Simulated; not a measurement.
Reaction (formal exchange of groups at the Si–N bond): `N[SiH2]C(F)[SiH3]` + SiH₄ → `FC([SiH3])[SiH2][SiH3]` + NH₃

Calculated with an electronic-structure code (gas phase, PBE0-D4/def2-TZVP geometries, no zero-point term in ΔE). CCSD(T)/CBS adds triple-zeta CCSD(T) − MP2 to the extrapolated MP2 energy (def2 sets, frozen cores). This one scheme is used for every species. Functionals use def2-TZVPP. Each species was taken in one conformer, which may not be the lowest.

`N[SiH2]C(F)[SiH3]`:

Cartesian coordinates in Å:
```
N -0.138 -1.299 -1.695
Si 0.982 -0.837 -0.486
C 0.248 -0.003 1.053
F -0.557 -0.942 1.732
Si -0.780 1.549 0.723
H -0.587 -0.613 -2.279
H -0.729 -2.102 -1.556
H 1.930 0.152 -1.068
H 1.682 -2.062 -0.025
H 1.077 0.267 1.724
H -1.896 1.239 -0.208
H -1.338 2.088 1.989
H 0.107 2.565 0.096
```

SiH₄:

Z-matrix (Å, degrees):
```
Si
H 1 1.485
H 1 1.485 2 109.5
H 1 1.485 2 109.5 3 -120.0
H 1 1.485 2 109.5 3 120.0
```

`FC([SiH3])[SiH2][SiH3]`:

```xyz
14

F     0.056    1.394   -1.621
C     0.350    0.050   -1.322
Si    2.041   -0.030   -0.473
Si   -1.097   -0.683   -0.327
Si   -1.464    0.489    1.666
H     0.414   -0.490   -2.276
H     1.992    0.706    0.815
H     3.078    0.571   -1.350
H     2.363   -1.459   -0.219
H    -2.325   -0.654   -1.167
H    -0.756   -2.105   -0.037
H    -2.676   -0.055    2.336
H    -1.672    1.934    1.389
H    -0.304    0.334    2.585
```

NH₃:

```xyz
4

N     0.202    0.087   -0.177
H     0.439   -0.796    0.257
H     0.043    0.752    0.570
H    -0.683   -0.043   -0.651
```

```tsv
species	PBE-D4 energy (Eh)
`N[SiH2]C(F)[SiH3]`	-776.09355
SiH₄	-291.72329
`FC([SiH3])[SiH2][SiH3]`	-1011.29362
NH₃	-56.51101
```

Question: Work out ΔE.

Answer: ΔE = (-1011.29362) + (-56.51101) − (-776.09355) − (-291.72329) = 0.01221 Eh = +7.7 kcal/mol. CCSD(T)/CBS gives +11.8 kcal/mol.

Largest T1 diagnostic among the species: 0.013.

The D4 term adds −1.1 kcal/mol with B3LYP and −0.7 kcal/mol with PBE0; it sums over pairs of atoms, weighted by their polarisabilities, and B3LYP, whose exchange is more repulsive, gets the larger term. From PBE to PBE0 (25 % exact exchange), in def2-TZVPP and without D4, ΔE moves by +1.3 kcal/mol.

B3LYP here is the variant with VWN-RPA as its local correlation; programs differ in this.

Wall-clock times of runs on species here (4 to 14 atoms): PBE0-D4/def2-TZVPP single point (4 runs), 0.45 to 4.1 s each on 2 to 4 threads, plus one NVIDIA H100 GPU for one of the runs; PBE-D4/def2-TZVPP single point (4 runs), 0.6 to 3.7 s each on 2 to 4 threads, plus one NVIDIA H100 GPU for one of the runs; PBE0-D4/def2-TZVP vibrational analysis (2 runs), 7.5 to 9 s each on 2 threads; PBE0-D4/def2-TZVP relaxation (4 runs), 2 to 75 s each on 2 to 4 threads, plus one NVIDIA H100 GPU for one of the runs. They ran on AMD EPYC 7R13 or Arm Neoverse V1 (where recorded). Some hosts and some GPUs were shared with other jobs. The program was a development build.
